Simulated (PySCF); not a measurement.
## Finite-field polarisability of Po- (polonium, charge -1)

[Xe] 4f14 5d10 6s2 6p5, 2P determinant. Computed with PySCF 2.14 in def2-TZVPPD with the def2 core potential (60 electrons) (7s6p4d2f, 59 functions), with a scalar-relativistic core potential. Frozen: 5s2 5p6 5d10. Energy changes in a uniform field (μhartree):

| axis | F (au) | HF | MP2 | CCSD | CCSD(T) |
| --- | --- | --- | --- | --- | --- |
| x | 0.0016 | -96.867 | -101.604 | -101.510 | -102.918 |
| x | 0.0032 | -387.592 | -406.561 | -406.190 | -411.831 |
| y | 0.0014 | -99.300 | -104.458 | -104.593 | -106.649 |
| y | 0.0028 | -397.409 | -418.018 | -418.606 | -426.830 |

By symmetry the remaining axis equals y.

Question: Derive α along x at CCSD(T) from the two fields.

Answer: With ΔE = −αF²/2 − γF⁴/24, α = −(16 ΔE(F) − ΔE(2F))/(6F²) = 80.39 bohr³.

Question: And the mean polarisability at each level?

Answer: The components xx, yy, zz at CCSD(T) are 80.39, 108.8, 108.8, the third axis being equal by symmetry to one of the two computed. Means: HF 92.76, MP2 97.51, CCSD 97.57, CCSD(T) 99.33 bohr³.

The polarisability of an anion needs two sets of diffuse s and p functions; this basis lacks them, so these values show the method and not the converged property.

Spin-orbit coupling, absent here, splits the open shell strongly.
